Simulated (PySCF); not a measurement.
The aim was a calculation of dimethyl carbonate (C₃H₆O₃), singlet, at a GFN2-xTB geometry with PySCF with HF/3-21G.

The PySCF input:
```python
from pyscf import gto, scf

mol = gto.Mole()
mol.atom = '''
C     2.32517331    0.09994214    0.05033470
O     1.10482066   -0.54437804    0.39359877
C    -0.00225252    0.06041020   -0.03827659
O    -0.04037348    1.07614926   -0.67209545
0    -1.06015611   -0.65053184    0.35332550
C    -2.32406787   -0.12639913   -0.03399431
H     2.33572923    1.12457047    0.42682949
H     3.11149818   -0.48764306    0.51637074
H     2.45383247    0.12126973   -1.03361495
H    -3.06483642   -0.80965771    0.37240314
H    -2.40104093   -0.07929089   -1.12196490
H    -2.46262854    0.87711717    0.37296294
'''
mol.basis = '3-21g'
mol.charge = 0
mol.spin = 0
mol.verbose = 4
mol.build()

mf = scf.RHF(mol)
mf.kernel()
```

What the program printed (banner, timings and long lists left out):

```
Traceback (most recent call last):
  File "site-packages/pyscf/gto/basis/__init__.py", line 718, in load
  File "site-packages/pyscf/gto/basis/parse_nwchem.py", line 102, in load
pyscf.lib.exceptions.BasisNotFoundError: Basis set not found for X

During handling of the above exception, another exception occurred:

Traceback (most recent call last):
  File "site-packages/pyscf/gto/basis/__init__.py", line 737, in load
  File "site-packages/basis_set_exchange/api.py", line 235, in get_basis
  File "site-packages/basis_set_exchange/misc.py", line 226, in expand_elements
  File "site-packages/basis_set_exchange/misc.py", line 43, in _Z_from_str
  File "site-packages/basis_set_exchange/lut.py", line 241, in element_Z_from_sym
  File "site-packages/basis_set_exchange/lut.py", line 171, in element_data_from_sym
KeyError: "No element data for symbol 'X'"

During handling of the above exception, another exception occurred:

Traceback (most recent call last):
  File "input.py", line 22, in <module>
  File "site-packages/pyscf/gto/mole.py", line 2563, in build
  File "site-packages/pyscf/gto/mole.py", line 458, in format_basis
  File "site-packages/pyscf/gto/mole.py", line 493, in converter
  File "site-packages/pyscf/gto/mole.py", line 486, in load
  File "site-packages/pyscf/gto/basis/__init__.py", line 740, in load
pyscf.lib.exceptions.BasisNotFoundError: Basis set not found for X in 3-21g
```

Task: What went wrong, and how is it mended?

Result: The element symbol of atom 5 was typed as 0. The program stops before any SCF cycle: `pyscf.lib.exceptions.BasisNotFoundError: Basis set not found for X in 3-21g`. Mend: type O.
```diff
 mol.atom = '''
-C     2.32517331    0.09994214    0.05033470
-O     1.10482066   -0.54437804    0.39359877
-C    -0.00225252    0.06041020   -0.03827659
-O    -0.04037348    1.07614926   -0.67209545
-0    -1.06015611   -0.65053184    0.35332550
-C    -2.32406787   -0.12639913   -0.03399431
-H     2.33572923    1.12457047    0.42682949
-H     3.11149818   -0.48764306    0.51637074
-H     2.45383247    0.12126973   -1.03361495
-H    -3.06483642   -0.80965771    0.37240314
-H    -2.40104093   -0.07929089   -1.12196490
-H    -2.46262854    0.87711717    0.37296294
+    C     2.325173    0.099942    0.050335
+    O     1.104821   -0.544378    0.393599
+    C    -0.002253    0.060410   -0.038277
+    O    -0.040373    1.076149   -0.672095
+    O    -1.060156   -0.650532    0.353326
+    C    -2.324068   -0.126399   -0.033994
+    H     2.335729    1.124570    0.426829
+    H     3.111498   -0.487643    0.516371
+    H     2.453832    0.121270   -1.033615
+    H    -3.064836   -0.809658    0.372403
+    H    -2.401041   -0.079291   -1.121965
+    H    -2.462629    0.877117    0.372963
 '''
```
The mended run converges to -339.79269 Eh.
